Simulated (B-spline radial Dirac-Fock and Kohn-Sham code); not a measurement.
# At⁶⁺: non-radiative channels of the N5 vacancy

System: At⁶⁺ in the configuration [Xe] 4f14 5d10 6s1.

Calculated with a radial atomic solver, using one-electron (LDA, Dirac) transition rates at Dirac-Fock energies. Kinetic energies are configuration averages from the vacuum level; the two-hole energies are estimated from single-hole states.

```csv
transition,kinetic energy (eV),width (meV),share (%)
N5-N6O2,45.37,50.6,1.1
N5-N7O2,51.44,728,15.5
N5-N6O3,76.55,102,2.2
N5-N7O3,82.91,722,15.4
N5-O1O3,–,24.4,0.5
N5-O2O3,139.6,23.3,0.5
N5-N6O4,156.6,41.6,0.9
N5-N6O5,160.9,637,13.6
N5-N7O4,162.7,631,13.5
N5-O1O4,–,20.7,0.4
N5-N7O5,167.3,1180,25.1
N5-O1O5,–,87.6,1.9
N5-N7P1,203.4,68.4,1.5
N5-O2O5,222.4,63.3,1.3
N5-O3O5,254.0,86.1,1.8
N5-O4O5,331.2,78.1,1.7
N5-O5O5,335.6,87.5,1.9
```

A dash stands for an energy that rests on an unreliable hole state.

Coster-Kronig rates are the weakest part of this model and often come out 1.5 to 2.5 times too large. The listed channels hold 99 % of the non-radiative rate. Summed by principal shells, of 4.69 eV in all: NNO 87.2 %, NOO 11.0 %, NNP 1.6 %.
